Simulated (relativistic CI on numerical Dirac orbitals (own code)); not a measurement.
Radial parameters of Lv LXVII

Computed by Dirac-Coulomb-Breit CI, KLI orbitals optimised for each configuration, model QED (radiative potential, 1s self-energy scaled to tabulated hydrogen-like ionisation energies up to Z = 110 and extrapolated), unscaled Slater integrals (own radial code, finite nucleus).

Slater integrals F^k, G^k are unscaled and averaged over j, outside the closed core [Ar] 3d10; ζ comes from projecting the Hamiltonian with its Breit term on Σ l·s of the shell.

- 4s2 4p6 4d10 4f4: F^2(4f,4f) = 500830, F^4(4f,4f) = 329570, F^6(4f,4f) = 242070, ζ(4f) = 123480 cm⁻¹; <r>(4f) = 0.214, <r^2>(4f) = 0.05179 (bohr units).
- 4s2 4p6 4d10 4f3 5s: F^2(4f,4f) = 503040, F^4(4f,4f) = 331100, F^6(4f,4f) = 243220, ζ(4f) = 124790, G^3(4f,5s) = 71590 cm⁻¹; <r>(4f) = 0.2132, <r^2>(4f) = 0.05139, <r>(5s) = 0.3645, <r^2>(5s) = 0.149 (bohr units).
- 4s2 4p5 4d10 4f5: ζ(4p) = 5.6294e+06, F^2(4f,4f) = 500330, F^4(4f,4f) = 329220, F^6(4f,4f) = 241800, F^2(4p,4f) = 443360, G^2(4p,4f) = 344830, G^4(4p,4f) = 254350, ζ(4f) = 122640 cm⁻¹; <r>(4p) = 0.2266, <r^2>(4p) = 0.05884, <r>(4f) = 0.2142, <r^2>(4f) = 0.05188 (bohr units).

Averages of the first 10 configurations, taken without configuration mixing, which lowers the lowest level and can move excited configurations by several eV; other configurations of the list can lie among them:

| Configuration | Parity | States | Average energy above the lowest level (eV) |
| --- | --- | --- | --- |
| 4s2 4p6 4d10 4f4 | even | 1001 | 135.4 |
| 4s2 4p6 4d10 4f3 5s | odd | 728 | 883.4 |
| 4s2 4p5 4d10 4f5 | even | 12012 | 1525.5 |
| 4s2 4p6 4d10 4f2 5s2 | even | 91 | 1651.8 |
| 4s 4p6 4d10 4f5 | odd | 4004 | 2478.7 |
| 4s2 4p6 4d10 4f2 5s 5p | odd | 1092 | 2056.1 |
| 4s2 4p6 4d9 4f3 5s2 | odd | 3640 | 2188.4 |
| 4s2 4p6 4d10 4f3 5d | odd | 3640 | 1661.3 |
| 4s2 4p6 4d10 4f2 5p2 | even | 1365 | 2471.6 |
| 4s2 4p6 4d10 4f3 6s | odd | 728 | 2242.1 |

Time and hardware: the run behind this took 2.1 s of wall time on one thread (processor not recorded).
